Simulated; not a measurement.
Reaction (substitution at a C–Al bond): `N=[C](F)[AlH2]` + NH₃ → `N=C(N)F` + `[AlH3]`

Program: an electronic-structure code. Geometries: PBE0-D4/def2-TZVP. ΔE: electronic, gas phase. CCSD(T)/CBS is the MP2 limit (def2-TZVPP, def2-QZVPP) plus CCSD(T) − MP2 in def2-TZVPP, frozen cores. This one scheme is used for every species. Functionals use def2-TZVPP. Each species was taken in one conformer, which may not be the lowest.

`N=[C](F)[AlH2]`:

Z-matrix (Å, degrees):
```
C
F 1 1.354
Al 1 1.989 2 116.0
N 1 1.254 2 115.8 3 180.0
H 3 1.578 1 122.0 2 0.2
H 3 1.582 1 113.3 2 -179.8
H 4 1.018 1 110.4 2 180.0
```

NH₃:

Z-matrix (Å, degrees):
```
N
H 1 1.013
H 1 1.013 2 107.1
H 1 1.013 2 107.1 3 -114.5
```

`N=C(N)F`:

Cartesian coordinates in Å:
```
N 1.034 0.735 -0.572
C -0.024 0.302 -0.062
N -0.188 -0.902 0.539
F -1.175 1.005 0.003
H 0.929 1.688 -0.900
H 0.548 -1.567 0.383
H -1.124 -1.261 0.609
```

`[AlH3]`:

Z-matrix (Å, degrees):
```
Al
H 1 1.586
H 1 1.586 2 120.0
H 1 1.586 2 120.0 3 -179.9
```

```tsv
level	ΔE (kJ/mol)
r2SCANh-D4	-8.4
revPBE	2.0
```

Task: What does CCSD(T)/CBS give? (Estimate.)

Result: the program gave: +10.5 kJ/mol. The listed levels differ from it by -18.9, -8.5 kJ/mol.

Largest T1 diagnostic among the species: 0.014.

At CCSD(T), def2-SVP lies −31.5 kJ/mol from the extrapolated value and def2-TZVPP −4.9 kJ/mol. From PBE to PBE0 (25 % exact exchange), in def2-TZVPP and without D4, ΔE moves by −6.1 kJ/mol.

CCSD(T)/CBS has its own doubt, a few kJ/mol and more with outer-core shells, so smaller differences from it don't rank the levels.

Wall-clock times of runs on species here (4 to 7 atoms): CCSD(T)/def2-SVP single point (4 runs), 0.15 to 1.9 s each; r2SCANh-D4/def2-TZVPP single point (4 runs), 0.7 to 4.1 s each; MP2/def2-QZVPP single point (2 runs), 12 to 13 s each; PBE0-D4/def2-TZVP vibrational analysis (4 runs), 6 to 73 s each. They ran on 2 threads of AMD EPYC 7R13 or Arm Neoverse V1 (where recorded). Some hosts were shared, so the times are rough. The program was a development build.
